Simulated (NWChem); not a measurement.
System: InH₃OCl₂; SMILES of its parts O.[Cl][InH][Cl]

NWChem printed, in part:

```
             Northwest Computational Chemistry Package (NWChem) 7.3.0
             --------------------------------------------------------

 CS  symmetry detected

                             Geometry "geometry" -> ""
                             -------------------------

 Output coordinates in angstroms (scale by  1.889725989 to convert to a.u.)

  No.       Tag          Charge          X              Y              Z
 ---- ---------------- ---------- -------------- -------------- --------------
    1 In                  49.0000     0.07736045     0.56635745     0.00000000
    2 H                    1.0000     0.60374747     2.18642156     0.00000000
    3 Cl                  17.0000    -0.65882418    -0.57012806     1.95411979
    4 Cl                  17.0000    -0.65882418    -0.57012806    -1.95411979
    5 O                    8.0000     1.84545290    -0.94632662     0.00000000
    6 H                    1.0000     1.62099466    -1.49148494    -0.77247423
    7 H                    1.0000     1.62099466    -1.49148494     0.77247423

 Effective nuclear repulsion energy (a.u.)     605.6996283602

      Symmetry information
      --------------------

 Group name             Cs
 Group number              2
 Group order               2
 No. of unique centers     5

 Summary of "ao basis" -> "ao basis" (spherical)
 ------------------------------------------------------------------------------
       Tag                 Description            Shells   Functions and Types
 ---------------- ------------------------------  ------  ---------------------
 In                         def2-svp                10       26   4s4p2d
 H                          def2-svp                 3        5   2s1p
 Cl                         def2-svp                 8       18   4s3p1d
 O                          def2-svp                 6       14   3s2p1d

      Symmetry analysis of basis
      --------------------------

        a'         55
        a"         36

            General Information
            -------------------
          SCF calculation type: DFT
          Wavefunction type:  closed shell.
          No. of atoms     :     7
          No. of electrons :    66
           Alpha electrons :    33
            Beta electrons :    33
          Charge           :     0
          Spin multiplicity:     1
          Use of symmetry is: on ; symmetry adaption is: on
          Maximum number of iterations: 150
          AO basis - number of functions:    91
                     number of shells:    41
          Convergence on energy requested:  1.00D-06
          Convergence on density requested:  1.00D-05
          Convergence on gradient requested:  5.00D-04

              XC Information
              --------------
                     Hartree-Fock (Exact) Exchange  1.000

      Superposition of Atomic Density Guess
      -------------------------------------

 Sum of atomic energies:       -1212.88633119

      Non-variational initial energy
      ------------------------------

 Total energy =   -1184.551274
 1-e energy   =   -2353.749362
 2-e energy   =     846.071820
 HOMO         =      -0.386497
 LUMO         =      -0.005066

      Symmetry analysis of molecular orbitals - initial
      -------------------------------------------------

  Numbering of irreducible representations:

     1 a'          2 a"

  Orbital symmetries:

     1 a'          2 a"          3 a'          4 a'          5 a"
     6 a'          7 a"          8 a'          9 a"         10 a'
    11 a"         12 a'         13 a'         14 a"         15 a'
    16 a'         17 a'         18 a"         19 a'         20 a'
    21 a"         22 a'         23 a"         24 a"         25 a'
    26 a'         27 a'         28 a"         29 a'         30 a'
    31 a"         32 a"         33 a'         34 a'         35 a'
    36 a"         37 a'         38 a'         39 a"         40 a'
    41 a'         42 a'         43 a"

     ---------------------------------------------
      Total Density - Mulliken Population Analysis
     ---------------------------------------------

    Atom       Charge   Shell Charges
 -----------   ------   -------------------------------------------------------
    1 In  21    19.84   2.59 -0.60  0.72  0.29  3.23  2.76  0.57  0.19  9.70  0.38
    2 H    1     1.08   0.61  0.47  0.01
    3 Cl  17    17.60   2.00  1.99  1.23  0.73  5.94  2.20  3.50  0.01
    4 Cl  17    17.60   2.00  1.99  1.23  0.73  5.94  2.20  3.50  0.01
    5 O    8     8.54   1.99  1.09  0.60  3.00  1.85  0.00
    6 H    1     0.67   0.52  0.09  0.06
    7 H    1     0.67   0.52  0.09  0.06

   convergence    iter        energy       DeltaE   RMS-Dens  Diis-err
 ---------------- ----- ----------------- --------- --------- ---------
 d= 0,ls=0.0,diis     1  -1184.5261552685 -1.51D+03  8.22D-03  4.23D-01
 d= 0,ls=0.0,diis     2  -1184.5840859497 -5.79D-02  2.34D-03  7.86D-02
 d= 0,ls=0.0,diis     3  -1184.5929847233 -8.90D-03  6.53D-04  2.82D-03
 d= 0,ls=0.0,diis     4  -1184.5935100438 -5.25D-04  1.81D-04  2.95D-04
 d= 0,ls=0.0,diis     5  -1184.5935577173 -4.77D-05  5.98D-05  1.96D-05
  Resetting Diis
 d= 0,ls=0.0,diis     6  -1184.5935624412 -4.72D-06  2.32D-05  1.36D-06
 d= 0,ls=0.0,diis     7  -1184.5935629639 -5.23D-07  4.29D-06  9.34D-08

         Total DFT energy =    -1184.593562963930
      One electron energy =    -2355.694310534340
           Coulomb energy =      928.364314656489
    Exchange-Corr. energy =      -80.389834681962
 Nuclear repulsion energy =      323.126267595883

 Numeric. integr. density =        0.000000000000

                  Occupations of the irreducible representations
                  ----------------------------------------------

                     irrep           alpha         beta
                     --------     --------     --------
                     a'               20.0         20.0
                     a"               13.0         13.0

                       DFT Final Molecular Orbital Analysis
                       ------------------------------------

 Vector   31  Occ=2.000000D+00  E=-4.403541D-01  Symmetry=a"
              MO Center= -6.3D-01, -5.5D-01,  1.7D-14, r^2= 4.9D+00
   Bfn.  Coefficient  Atom+Function         Bfn.  Coefficient  Atom+Function
  ----- ------------  ---------------      ----- ------------  ---------------
    42      0.372493  3 Cl px                60     -0.372493  4 Cl px
    43     -0.283012  3 Cl py                61      0.283012  4 Cl py
    39      0.251823  3 Cl px                57     -0.251823  4 Cl px
    40     -0.194581  3 Cl py                58      0.194581  4 Cl py
    36      0.148063  3 Cl px                54     -0.148063  4 Cl px

 Vector   32  Occ=2.000000D+00  E=-4.307393D-01  Symmetry=a"
              MO Center= -6.3D-01, -5.4D-01, -5.9D-14, r^2= 5.0D+00
   Bfn.  Coefficient  Atom+Function         Bfn.  Coefficient  Atom+Function
  ----- ------------  ---------------      ----- ------------  ---------------
    44      0.386871  3 Cl pz                62      0.386871  4 Cl pz
    41      0.267435  3 Cl pz                59      0.267435  4 Cl pz
    42      0.196636  3 Cl px                60     -0.196636  4 Cl px
    43      0.190845  3 Cl py                61     -0.190845  4 Cl py
    38      0.157019  3 Cl pz                56      0.157019  4 Cl pz

 Vector   33  Occ=2.000000D+00  E=-4.270297D-01  Symmetry=a'
              MO Center= -3.2D-01,  1.1D-01,  6.3D-14, r^2= 5.4D+00
   Bfn.  Coefficient  Atom+Function         Bfn.  Coefficient  Atom+Function
  ----- ------------  ---------------      ----- ------------  ---------------
    43      0.368757  3 Cl py                61      0.368757  4 Cl py
    40      0.256203  3 Cl py                58      0.256203  4 Cl py
    28     -0.240493  2 H  s                 27     -0.220207  2 H  s
    12     -0.156373  1 In py                37      0.150079  3 Cl py
    55      0.150079  4 Cl py                42      0.146787  3 Cl px

 Vector   34  Occ=0.000000D+00  E= 7.390339D-02  Symmetry=a'
              MO Center= -6.4D-01,  9.9D-01, -5.0D-15, r^2= 5.3D+00
   Bfn.  Coefficient  Atom+Function         Bfn.  Coefficient  Atom+Function
  ----- ------------  ---------------      ----- ------------  ---------------
    14      0.853026  1 In px                 4     -0.396404  1 In s
    15     -0.331864  1 In py                28      0.299614  2 H  s
    11      0.226282  1 In px                 3     -0.176503  1 In s
    44     -0.171809  3 Cl pz                62      0.171809  4 Cl pz
    43      0.160582  3 Cl py                61      0.160582  4 Cl py

 Vector   35  Occ=0.000000D+00  E= 1.041997D-01  Symmetry=a'
              MO Center=  6.5D-01, -1.5D-02,  2.2D-14, r^2= 5.5D+00
   Bfn.  Coefficient  Atom+Function         Bfn.  Coefficient  Atom+Function
  ----- ------------  ---------------      ----- ------------  ---------------
     4      1.007477  1 In s                 70     -0.575248  5 O  s
    28     -0.478808  2 H  s                 15     -0.412927  1 In py
     3      0.324485  1 In s                  1     -0.297263  1 In s
    35     -0.294725  3 Cl s                 53     -0.294725  4 Cl s
    44      0.279371  3 Cl pz                62     -0.279371  4 Cl pz

 Vector   36  Occ=0.000000D+00  E= 1.155530D-01  Symmetry=a"
              MO Center=  2.7D-01,  1.1D+00, -4.4D-15, r^2= 7.2D+00
   Bfn.  Coefficient  Atom+Function         Bfn.  Coefficient  Atom+Function
  ----- ------------  ---------------      ----- ------------  ---------------
    16      1.323083  1 In pz                35     -0.524921  3 Cl s
    53      0.524921  4 Cl s                 43     -0.215586  3 Cl py
    61      0.215586  4 Cl py                42     -0.120157  3 Cl px
    60      0.120157  4 Cl px                83      0.114564  6 H  s
    88     -0.114564  7 H  s                 13      0.106512  1 In pz

     ---------------------------------------------
      Total Density - Mulliken Population Analysis
     ---------------------------------------------

    Atom       Charge   Shell Charges
 -----------   ------   -------------------------------------------------------
    1 In  21    20.06   2.59 -0.60  0.69  0.12  3.23  2.77  0.87  0.20  9.75  0.44
    2 H    1     1.15   0.66  0.49  0.01
    3 Cl  17    17.45   2.00  1.99  1.18  0.78  5.94  2.06  3.47  0.01
    4 Cl  17    17.45   2.00  1.99  1.18  0.78  5.94  2.06  3.47  0.01
    5 O    8     8.35   1.99  1.05  0.64  2.85  1.81  0.01
    6 H    1     0.76   0.64  0.05  0.07
    7 H    1     0.76   0.64  0.05  0.07

     -------------------------------------------
      Total Density - Lowdin Population Analysis
     -------------------------------------------

    Atom       Charge   Shell Charges
 -----------   ------   -------------------------------------------------------
    1 In  21    20.70   1.37  0.54  0.55  0.37  3.03  2.84  1.01  0.52  9.48  0.99
    2 H    1     1.13   0.59  0.52  0.02
    3 Cl  17    17.19   2.00  1.96  1.02  0.82  5.83  2.22  3.33  0.01
    4 Cl  17    17.19   2.00  1.96  1.02  0.82  5.83  2.22  3.33  0.01
    5 O    8     8.03   1.97  0.84  0.57  2.67  1.95  0.02
    6 H    1     0.88   0.54  0.17  0.18
    7 H    1     0.88   0.54  0.17  0.18

     Multipole analysis of the density
     ---------------------------------

     L   x y z        total         alpha         beta         nuclear
     -   - - -        -----         -----         ----         -------
     0   0 0 0     -0.000000    -33.000000    -33.000000     66.000000

     1   1 0 0      1.086482      2.589902      2.589902     -4.093321
     1   0 1 0     -0.075869     14.945711     14.945711    -29.967291
     1   0 0 1      0.000000      0.000000      0.000000      0.000000

     2   2 0 0    -41.139659   -105.826638   -105.826638    170.513618
     2   1 1 0     -4.788232      4.383002      4.383002    -13.554236
     2   1 0 1      0.000000      0.000000      0.000000      0.000000
     2   0 2 0    -38.519549    -80.291596    -80.291596    122.063644
     2   0 1 1      0.000000      0.000000      0.000000      0.000000
     2   0 0 2    -48.228658   -258.064205   -258.064205    467.899752
```

Level: Hartree-Fock/def2-SVP with def2 effective core potentials on In. Geometry: optimised at PBE0/def2-SVP. def2 effective core potentials on In; no spin-orbit coupling.

Q: Which NWChem input produces such a log?

A: This is not unique; one that fits is the input that was run:
```
start job
memory heap 200 mb stack 900 mb global 1100 mb
geometry units angstroms noautoz
  In     0.130240    -0.000037     0.573289
  H      0.416018    -0.000596     2.252581
  Cl    -0.435320     1.954066    -0.657042
  Cl    -0.431227    -1.954171    -0.658915
  O      2.099086     0.002289    -0.666874
  H      1.956682    -0.770093    -1.239126
  H      1.955507     0.774855    -1.238532
end
basis spherical
  * library def2-svp
end
ecp
  In library def2-ecp
end
dft
  xc hfexch
  iterations 150
  mulliken
end
task dft energy
```
